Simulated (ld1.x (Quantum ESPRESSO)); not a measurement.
Tm RRKJ: all-electron and pseudo phase curves

thulium, norm-conserving RRKJ (Kleinman–Bylander form), made with ld1.x (Quantum ESPRESSO) 7.5 (PBEsol, scalar-relativistic). Core [Xe], reference 4f13 5d0 6s2 6p0. Waves: 6p (bound, empty): rc 3.45 bohr; 5d (bound, empty): rc 2.55 bohr; 4f (bound): rc 0.90 bohr; 6s (bound): rc 3.25 bohr. Local part: the s channel. Core correction: Bessel-smoothed model core inside 0.65 bohr.

The phase is arctan(r·u′/u) with u = r·R(r), unwrapped; energies in Ry, scanned from -2 to 5 Ry. A pole is an energy at which the radial function vanishes at the test radius. The pseudo phase is shifted by a multiple of π to meet the all-electron one at the reference energy, and phase errors are pseudo minus all-electron; the curves can meet again beyond the range given. Levels narrower than the energy grid can be missing from the lists of poles. n/a: not evaluated, since a narrow level or a reset projector energy made the automatic matching unsafe.

Problem. For each channel, where are the poles, and over which energies does the pseudopotential scatter like the atom?

Solution.

```csv
channel,radius (bohr),reference energy (Ry),"poles, all-electron","poles, pseudo",unbroken range about the reference energy with phases within 0.05 rad,phase error 1 Ry above the reference energy (rad)
s,3.75,-0.29,"0.61, 4.84","0.57, 3.36",below 1.3,-0.013
p,3.75,-0.08,"-1.96, 1.47",1.25,-1.9 to 1.4,-0.036
d,3.75,-0.06,"0.27, 3.11","0.28, 3.74",below 0.9,+0.059
f,3.75,-0.23,2.21,2.99,n/a,n/a
```

Phases in the s channel:

```csv
E (Ry),all-electron,pseudo
-2.00,1.349,1.348
-1.52,1.298,1.296
-1.04,1.189,1.187
-0.56,0.749,0.747
-0.08,-1.108,-1.110
0.40,-1.506,-1.513
0.88,-1.632,-1.650
1.36,-1.733,-1.791
1.84,-1.896,-2.295
2.32,-2.557,-4.305
2.80,-4.187,-4.601
3.28,-4.507,-4.700
3.76,-4.611,-4.774
4.24,-4.666,-4.882
4.72,-4.704,-5.364
```

Time and hardware: the calculation behind this took 3 s of wall time on one thread (processor not recorded).
